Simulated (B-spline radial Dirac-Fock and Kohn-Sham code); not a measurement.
**Form factor and incoherent scattering function of Ac⁸⁶⁺**

System: actinium as Ac⁸⁶⁺, [He] 2s1.

Calculated with an atomic code on a B-spline grid, using relativistic Hartree-Fock (Dirac-Fock) wave functions, averaged over the configuration. f₀ is the Fourier transform of the spherical electron density, S the Waller-Hartree incoherent function, and s = sin θ/λ.

```tsv
s (Å⁻¹)	f₀	S
0	3.000	0.000
0.08	3.000	0.000
0.09	3.000	0.001
0.11	3.000	0.001
0.12	3.000	0.001
0.15	2.999	0.001
0.18	2.999	0.002
0.21	2.999	0.003
0.25	2.998	0.004
0.29	2.997	0.006
0.34	2.996	0.008
0.41	2.994	0.011
0.48	2.992	0.015
0.57	2.989	0.021
0.68	2.985	0.030
0.8	2.979	0.042
0.95	2.971	0.058
1.13	2.959	0.082
1.34	2.942	0.113
1.58	2.920	0.154
1.87	2.890	0.211
2.22	2.848	0.287
2.63	2.791	0.384
```

f₀ starts at the number of electrons, 3. The sum of ⟨r²⟩ over the electrons is 0.004477 bohr².
